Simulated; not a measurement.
Results of a calculation; reference values are marked as such.
All-electron atom: Pu3+ in [Rn] 5f4 7s1 (not the ground configuration).

Code: a radial shooting solver on a logarithmic mesh with Libxc functionals. Model: scalar-relativistic Kohn-Sham, LDA (Slater exchange, Perdew-Wang correlation), spin-polarised, spherical densities, point nucleus; open shells are filled with parallel spins first (spin-orbit coupling, left out, can overturn this in heavy ions).

Energy parts (eV):
| part | energy |
|---|---|
| total | -804226.53 |
| kinetic | 956036.92 |
| electron-nucleus | -2042747.45 |
| Hartree | 295415.20 |
| exchange-correlation | -12931.20 |

Orbitals (lengths in bohr, moments of r in powers of bohr; <r^-3> diverges for s and p1/2; r(max) is where P^2 peaks):
orbital  occ.  eigenvalue (eV)      <r^2>    r(max)   <1/r>  <r^-3>
1s up       1        -122354.8  0.0002458  0.007802   128.0       -
1s down     1        -122354.7  0.0002458  0.007802   128.0       -
2s up       1        -23094.67   0.003664   0.04669   30.15       -
2s down     1        -23094.64   0.003664   0.04669   30.15       -
2p up       3        -19035.01   0.003318   0.04017   24.82   52080
2p down     3        -19034.98   0.003318   0.04017   24.82   52080
3s up       1        -5896.725    0.02348    0.1324   11.08       -
3s down     1        -5896.277    0.02348    0.1324   11.08       -
3p up       3        -4776.714    0.02542    0.1358   9.593   12740
3p down     3        -4776.250    0.02542    0.1358   9.594   12740
3d up       5        -3840.234    0.02120    0.1110   8.880    1387
3d down     5        -3839.858    0.02119    0.1110   8.881    1387
4s up       1        -1545.774     0.1079    0.2943   4.845       -
4s down     1        -1545.432     0.1079    0.2944   4.844       -
4p up       3        -1180.421     0.1268    0.3159   4.232    3391
4p down     3        -1180.102     0.1268    0.3159   4.232    3390
4d up       5        -825.1887     0.1380    0.3187   3.823   337.9
4d down     5        -824.8396     0.1379    0.3187   3.823   337.9
4f up       7        -452.5238     0.1354    0.2752   3.483   76.26
4f down     7        -452.0398     0.1353    0.2752   3.484   76.27
5s up       1        -373.4457     0.4556    0.6078   2.204       -
5s down     1        -371.9199     0.4542    0.6072   2.209       -
5p up       3        -258.8996     0.5818    0.6769   1.894   828.3
5p down     3        -256.9734     0.5796    0.6759   1.899   833.3
5d up       5        -141.6579     0.7992    0.7622   1.580   68.08
5d down     5        -139.3603     0.7965    0.7605   1.584   68.59
6s up       1         -81.9341      2.112     1.275  0.9619       -
6s down     1         -79.6819      2.133     1.277  0.9560       -
6p up       3         -53.0446      3.121     1.512  0.7760   147.6
6p down     3         -51.2156      3.161     1.520  0.7690   143.8
5f up       4         -35.3418      1.812    0.9693   1.064   7.753
5f down     0         -32.9761      1.857    0.9679   1.057   7.679
6d up       0         -26.3850      6.217     2.038  0.5395   7.675
7s up       1         -25.3386      10.28     2.848  0.4169       -
6d down     0         -25.0129      6.340     2.050  0.5338   7.435
7s down     0         -24.0756      10.56     2.866  0.4124       -
7p up       0         -18.4317      15.29     3.501  0.3416   29.92
7p down     0         -17.3994      16.13     3.568  0.3321   27.83
6f up       0         -10.5627      21.89     3.937  0.2833  0.5351
6f down     0          -9.8290      24.64     4.166  0.2667  0.4680

The highest occupied level is 7s up at -25.339 eV. The configuration is held as typed, so some empty levels lie below it. Summed over all electrons, <r^2> = 57.68 bohr^2, which gives a Langevin (diamagnetic) susceptibility term of -45.7 x 10^-6 cm^3/mol. Spin moment in Bohr magnetons: 5.

The run behind this took 0.51 s of wall time on one thread of Arm Neoverse N1. The host was shared with other jobs.
